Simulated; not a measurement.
Reactions of GaH$_{3}$Se, SMILES `[GaH2][SeH]`.

Program: an electronic-structure code. Geometries: PBE0-D4/def2-TZVP. ΔE: electronic, gas phase. CCSD(T)/CBS adds triple-zeta CCSD(T) − MP2 to the extrapolated MP2 energy (def2 sets, frozen cores). This one scheme is used for every species. Functionals use def2-TZVPP. def2 core potentials past Kr. For Br, Ga, Se, Sn outer-core shells are correlated without core-valence functions, which leaves a few kJ/mol of doubt a bond. Scalar relativity is left out up to krypton. Each species was taken in one conformer, which may not be the lowest. Close contacts that the SMILES don't draw, and that count in the energies: Ga···O 2.18 Å in `C=C(O)[Se][GaH2]`; Ga···S 2.70 Å in `N[SiH](S)[GaH2]`.

```csv
reaction,r2SCAN-D4 (kJ/mol),CCSD(T)/CBS(def2) (kJ/mol)
`[GaH2][SeH]` + `F[SiH](F)[SeH]` → `F[Si](F)([SeH])[SeH]` + `[GaH3]`,56,59
`[GaH2][SeH]` + PH₃ → `P[SeH]` + `[GaH3]`,107,108
`[GaH2][SeH]` + `[SiH3]B1CN1` → `[SiH3]B1NC1[SeH]` + `[GaH3]`,155,155
`[GaH2][SeH]` + `C[O][SnH]([Cl])[O][SiH3]` → `C[O][GaH][SeH]` + `[SiH3][O][SnH2][Cl]`,-29,-24
`[GaH2][SeH]` + `[SiH3][AlH][CH2]CCl` → `Cl[CH2][GaH][SeH]` + `[CH3][AlH][SiH3]`,-26,-30
`[GaH2][SeH]` + `C[SiH](F)Cl` → `C[Si](F)(Cl)[SeH]` + `[GaH3]`,57,58
`[GaH2][SeH]` + `C=C(O)Br` → `C=C(O)[Se][GaH2]` + HBr,-13,-19
`[GaH2][SeH]` + H₂O → `[OH][GaH2]` + H₂Se,48,52
`[GaH2][SeH]` + `C1OCS1` → `[SeH]C1OCS1` + `[GaH3]`,153,155
`[GaH2][SeH]` + `N[SiH2]S` → `N[SiH](S)[GaH2]` + H₂Se,93,100
```

Largest T1 diagnostic: 0.015, for `[OH][GaH2]`.

Wall-clock times of runs on species here (2 to 13 atoms): PBE0-D4/def2-TZVPP single point (26 runs), 0.2 to 8.5 s each on 2 to 4 threads, plus one NVIDIA H100 GPU for one of the runs; PBE0-D4/def2-TZVP vibrational analysis (21 runs), 0.8 s to 5.4 min each on 2 to 4 threads, plus one NVIDIA H100 GPU for one of the runs. They ran on various AMD EPYC, Arm Neoverse and Intel Xeon processors (where recorded). Some hosts and some GPUs were shared with other jobs. The program was a development build.
